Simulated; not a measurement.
Correlation energies from several functionals, in hartree. Species: O+ [He] 2s2 2p3; Ac2+ [Rn] 7s1. All-electron calculation, non-relativistic Kohn-Sham, exchange-only B88, spin-polarised, spherical densities, point nucleus. Program: a radial shooting solver on a logarithmic mesh with Libxc functionals. Every spin shell is full or empty, so the densities are truly spherical. Functionals are evaluated on that one density, not self-consistently.

| functional | O+ | Ac2+ |
|---|---|---|
| PW92 | -0.45878 | -9.2109 |
| VWN5 | -0.46142 | -9.2472 |
| Wigner | -0.27336 | -4.6885 |
| LYP | -0.20703 | -4.7563 |
| P86 | -0.20513 | -6.1140 |
| OP (B88) | -0.20847 | -4.6675 |
| TPSS | -0.19247 | -5.4319 |
| revTPSS | -0.20024 | -5.4758 |
| SCAN | -0.18902 | -5.4745 |
| B95 | -0.20736 | -6.7932 |

Run times: of two timed runs behind this, the shorter needed 0.06 s of wall time and the longer 0.22 s, on one thread (processor not recorded).
